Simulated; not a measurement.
Program: an electronic-structure code.

The input (input.yaml):

```yaml
crystal:
  lattice:
    - [7.67918, 0.0, 0.0]
    - [3.83959, 6.650365, 0.0]
    - [0.0, 0.0, 18.418765]
  atoms:
    - { symbol: H, position: [0.1666667, 0.1666667, 0.0542925] }
    - { symbol: H, position: [0.6666667, 0.1666667, 0.0542925] }
    - { symbol: H, position: [0.1666667, 0.6666667, 0.0542925] }
    - { symbol: H, position: [0.6666667, 0.6666667, 0.0542925] }
    - { symbol: Si, position: [0.1666667, 0.1666667, 0.1357311] }
    - { symbol: Si, position: [0.6666667, 0.1666667, 0.1357311] }
    - { symbol: Si, position: [0.1666667, 0.6666667, 0.1357311] }
    - { symbol: Si, position: [0.6666667, 0.6666667, 0.1357311] }
    - { symbol: Si, position: [-0.1666667, 0.3333333, 0.178283] }
    - { symbol: Si, position: [0.3333333, 0.3333333, 0.178283] }
    - { symbol: Si, position: [-0.1666667, 0.8333333, 0.178283] }
    - { symbol: Si, position: [0.3333333, 0.8333333, 0.178283] }
    - { symbol: Si, position: [-0.1666667, 0.3333333, 0.3059386] }
    - { symbol: Si, position: [0.3333333, 0.3333333, 0.3059386] }
    - { symbol: Si, position: [-0.1666667, 0.8333333, 0.3059386] }
    - { symbol: Si, position: [0.3333333, 0.8333333, 0.3059386] }
    - { symbol: Si, position: [0.0, 0.0, 0.3484905] }
    - { symbol: Si, position: [0.5, 0.0, 0.3484905] }
    - { symbol: Si, position: [0.0, 0.5, 0.3484905] }
    - { symbol: Si, position: [0.5, 0.5, 0.3484905] }
    - { symbol: Al, position: [0.2704625, -0.0083326, 0.5456456] }
    - { symbol: Cl, position: [0.489186, 0.0740935, 0.5625034] }
    - { symbol: Cl, position: [-0.0306816, 0.2103833, 0.5625034] }
    - { symbol: Cl, position: [0.352883, -0.3094747, 0.5625034] }
basis:
  ecutwfc: 420.0
kpoints:
  mp_grid: { grid: [2, 2, 1] }
hamiltonian:
  xc: pbe
  pseudopotentials: { kind: paw, paw: { folder: soft_1 } }
scf:
  occupations: { method: fermi_dirac, width: 0.05 }
  lower_state_search: "off"
  max_iter: 57
md:
  timestep: 0.5
  n_steps: 25
  ensemble: nve
  initial_velocities: zero
  seed: 976043
  initial_site_velocities:
    - { site: 20, velocity: [0.0, 0.0, -0.014734] }
    - { site: 21, velocity: [0.0, 0.0, -0.014734] }
    - { site: 22, velocity: [0.0, 0.0, -0.014734] }
    - { site: 23, velocity: [0.0, 0.0, -0.014734] }
  constraints: [{ sites: [0, 1, 2, 3, 4, 5, 6, 7] }]
  friction: 0.01
```

Run as:

```bash
$ dft run input.yaml --threads 1 --pin off --max-ram 3072MiB --backend cpu --events-out ev --progress --plain --runs-dir out
```

Problem. Does this input run?

Solution. The input was rejected before any iteration.

```
Error: invalid value for `md.friction`: only applies to ensemble: nvt_langevin or npt_langevin — drop it or switch ensemble
```

Cost: the PBE dynamics run behind this (24 atoms in its input) lasted 0.02 s of wall time on one thread of Intel Xeon Platinum 8488C (Sapphire Rapids). The host was shared, and the program was a development build.
